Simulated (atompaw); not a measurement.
**Plane-wave convergence, PAW (atompaw) potential for tantalum (Ta)**

| Property | Result |
| --- | --- |
| Element | Ta |
| Generator | atompaw 4.2.0.5 |
| Type | PAW |
| Functional | PBEsol |
| Relativity | scalar-relativistic |
| Frozen core | [Kr] 4d10 4f14 5s2 |
| Valence charge | 11 |
| Reference configuration | 5p6 5d3 6s2 6p0 |
| Partial waves | 6s (bound): rc 3.00 bohr; 6s channel at 1.55 Ry: rc 3.00 bohr; 5p (bound): rc 1.95 bohr; 6p (bound, empty): rc 3.00 bohr; 5d (bound): rc 3.00 bohr; 5d channel at 3.8 Ry: rc 2.45 bohr |
| Local potential | bessel scheme, radius 2.80 bohr |
| Core correction | smooth core density matched at 1.90 bohr |
| Augmentation charge | sinc compensation charge, radius 2.90 bohr; PAW radius 3.00 bohr; waves and projectors: custom rrkj vanderbiltortho |

The pseudo-atom Hamiltonian at the reference potential is diagonalised in spherical Bessel functions j_l(qr) that vanish at 20 bohr, with q² up to the cutoff. All-electron valence levels (Ry): 6s -0.4021, 5p -2.8971, 6p -0.1002, 5d -0.2661.

Problem. How do the lowest levels (Ry) of each channel move with the cutoff, and are there ghosts?

Solution.

```tsv
cutoff (Ry)	s #1	p #1	p #2	p #3	d #1	f #1	Σ f·Δε (mRy)
8	-0.4021	-2.0774	-0.1002	0.0483	-0.2557	0.1076	4949.3
10	-0.4021	-2.5512	-0.1002	0.0483	-0.2650	0.1076	2078.8
15	-0.4021	-2.8723	-0.1002	0.0483	-0.2659	0.1076	149.3
18	-0.4021	-2.8913	-0.1002	0.0483	-0.2661	0.1076	34.9
25	-0.4021	-2.8963	-0.1002	0.0483	-0.2661	0.1076	4.3
30	-0.4021	-2.8966	-0.1002	0.0483	-0.2661	0.1076	2.7
40	-0.4021	-2.8970	-0.1002	0.0483	-0.2661	0.1076	0.4
45	-0.4021	-2.8970	-0.1002	0.0483	-0.2661	0.1076	0.4
400	-0.4021	-2.8971	-0.1002	0.0483	-0.2661	0.1076	0.0
```

Result: no extra level below or beside the all-electron valence levels (s, p, d, f tested); 10 mRy is reached at 21 Ry and 1 mRy at 35 Ry.

Cost: the atompaw run behind this needed 20 s on one thread (processor not recorded).
